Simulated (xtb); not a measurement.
C$_{5}$H$_{7}$FO$_{3}$, singlet, at a GFN2-xTB geometry.

Input for xtb:
```
$ xtb mol.xyz --gfn 1 --alpb water --json

# file mol.xyz
16

C      3.30582988     0.11345375    -0.01099853
C      2.06235833     0.00567215    -0.45593857
F      1.80001929    -0.19539197    -1.75618024
C      0.86581996     0.09584167     0.42516355
O      0.93020387     0.27326059     1.61614930
O     -0.26943012    -0.04141913    -0.25578851
C     -1.45460514     0.03021556     0.50059004
O     -2.50011761    -0.15817084    -0.38637447
C     -3.75990400    -0.10259416     0.24030458
H      3.47500741     0.27425457     1.03750489
H      4.15061681     0.04408329    -0.67246950
H     -1.51249098     1.01679501     1.00023601
H     -1.43661945    -0.74936375     1.28686937
H     -3.85880804    -0.88440161     1.00243583
H     -4.49358447    -0.26152142    -0.54577115
H     -3.92653793     0.87378296     0.71019970
```

Task: What does this run give for the HOMO-LUMO gap, partial charges in atom order, dipole moment, total energy?

Result: 
- HOMO-LUMO gap: 3.70 eV
- partial charges in atom order: C1 -0.08, C2 0.22, F3 -0.25, C4 0.57, O5 -0.55, O6 -0.40, C7 0.41, O8 -0.47, C9 0.15, H10 0.09, H11 0.09, H12 0.05, H13 0.05, H14 0.03, H15 0.06, H16 0.03
- dipole moment: 1.91 D
- total energy: -33.570044 Ha
